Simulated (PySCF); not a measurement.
Changes within a family of molecules, several properties at once.

PySCF, CAM-B3LYP/def2-SVPD, density fitting, gas phase; each molecule at its own PBE0-D3(BJ)/def2-SVP geometry, one conformer. Singlet excitations by full TDDFT with frozen cores and triplets by Tamm–Dancoff TDDFT. 

Torsions of the conformers computed, which needn't be the lowest (atom-mapped SMILES):
- `[CH3:1][C:2]#[C:3][GeH2:4][C:5]([F:6])([F:7])[F:8]`: C3–Ge4–C5–F6 180°
- `[CH3:1]/[N:2]=[CH:3]/[GeH2:4][C:5]([F:6])([F:7])[F:8]`: N2–C3–Ge4–C5 112°, C3–Ge4–C5–F6 60°
- `[F:1][C:2]([F:3])([F:4])[GeH2:5][CH2:6][SiH3:7]`: F1–C2–Ge5–C6 -52°, C2–Ge5–C6–Si7 -64°
- `[NH2:1][C:2](=[O:3])[GeH2:4][C:5]([F:6])([F:7])[F:8]`: N1–C2–Ge4–C5 -16°, C2–Ge4–C5–F6 47°, H–N1–C2–O3 2°, H–N1–C2–O3 176°
- `[OH:1][B:2]([OH:3])[GeH2:4][C:5]([F:6])([F:7])[F:8]`: O1–B2–Ge4–C5 24°, B2–Ge4–C5–F6 -163°, H–O1–B2–O3 179°, H–O3–B2–O1 0°
- `[F:1][C:2]([F:3])([F:4])[GeH2:5][c:6]1[cH:7][cH:8][cH:9][s:10]1`: F1–C2–Ge5–C6 178°, C2–Ge5–C6–C7 96°

Reference: `CC#[C][GeH2][C](F)(F)F`, with HOMO energy -9.33 eV, LUMO energy 0.77 eV, lowest singlet excitation 5.92 eV, lowest triplet excitation 4.95 eV, mean polarisability 81.0 au and dipole moment 3.09 D.

Changes against it:

```json
{"molecule": "N[C](=O)[GeH2][C](F)(F)F", "Δ HOMO energy (eV)": "+0.37", "Δ LUMO energy (eV)": "-0.25", "Δ lowest singlet excitation (eV)": "-0.89", "Δ lowest triplet excitation (eV)": "-0.49", "Δ mean polarisability (au)": "-11.3", "Δ dipole moment (D)": "-1.39"}
{"molecule": "O[B](O)[GeH2][C](F)(F)F", "Δ HOMO energy (eV)": "-0.75", "Δ LUMO energy (eV)": "-0.30", "Δ lowest singlet excitation (eV)": "+1.03", "Δ lowest triplet excitation (eV)": "+0.99", "Δ mean polarisability (au)": "-13.3", "Δ dipole moment (D)": "-1.30"}
{"molecule": "F[C](F)(F)[GeH2][c]1cccs1", "Δ HOMO energy (eV)": "+0.81", "Δ LUMO energy (eV)": "-0.83", "Δ lowest singlet excitation (eV)": "-0.38", "Δ lowest triplet excitation (eV)": "-1.28", "Δ mean polarisability (au)": "+25.5", "Δ dipole moment (D)": "-0.19"}
```

Rows whose labels were lost:

| row | Δ HOMO energy (eV) | Δ LUMO energy (eV) | Δ lowest singlet excitation (eV) | Δ lowest triplet excitation (eV) | Δ mean polarisability (au) | Δ dipole moment (D) |
| --- | --- | --- | --- | --- | --- | --- |
| P | +0.42 | -0.83 | -1.48 | -1.34 | -1.0 | -0.24 |
| Q | -1.04 | -0.05 | +2.14 | +2.66 | +3.8 | -0.38 |

Task: Which row belongs to which of `C/N=[CH]/[GeH2][C](F)(F)F` and `F[C](F)(F)[GeH2][CH2][SiH3]`?

Result: P = `C/N=[CH]/[GeH2][C](F)(F)F` and Q = `F[C](F)(F)[GeH2][CH2][SiH3]`. P and Q are told apart most clearly by the lowest triplet excitation (-1.34 against +2.66 eV).

Task: Which row has the smallest HOMO–LUMO gap and which the largest, and does the HOMO or the LUMO shift more there?

Result: Smallest, counted from the reference: `F[C](F)(F)[GeH2][c]1cccs1`, -1.64 eV (HOMO +0.81, LUMO -0.83), the larger shift being that of neither alone. Largest: Q, +0.99 eV (HOMO -1.04, LUMO -0.05), the larger shift being that of the HOMO.

Time and hardware: 6 timed runs behind this (TDDFT CAM-B3LYP/def2-SVPD; inputs of 12 to 15 atoms) needed 4.7 to 15 min of wall time each (median 7.6 min), on one thread of Arm Neoverse N1 or Intel Xeon at 2.5 GHz. The hosts were shared with other jobs, which can slow a run.
